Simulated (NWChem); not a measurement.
C₄H₆O; SMILES CC1=CCO1

```xyz
11

C      0.0298     1.8815     0.0000
C     -0.1119     0.4127     0.0000
C     -1.0618    -0.5407     0.0000
C      0.0694    -1.5287     0.0000
O      0.9939    -0.4086     0.0000
H      0.5909     2.2147     0.8876
H      0.5909     2.2147    -0.8876
H     -0.9565     2.3632     0.0000
H     -2.1469    -0.5836     0.0000
H      0.2086    -2.1448     0.9033
H      0.2086    -2.1448    -0.9033
```
Atoms are numbered in this order, from 1.

Computed with NWChem. Structure relaxed at the PBE0/def2-SVP level.

Q: Among these, which level gives the highest value of “highest occupied level (eV)”?
A) PBE0/pcseg-2
B) PBE0/pcseg-1
C) PBE0/def2-SVP
D) PBE0/STO-3G

A: D, PBE0/STO-3G. Values: PBE0/pcseg-2 -6.37; PBE0/pcseg-1 -6.37; PBE0/def2-SVP -6.25; PBE0/STO-3G -3.66
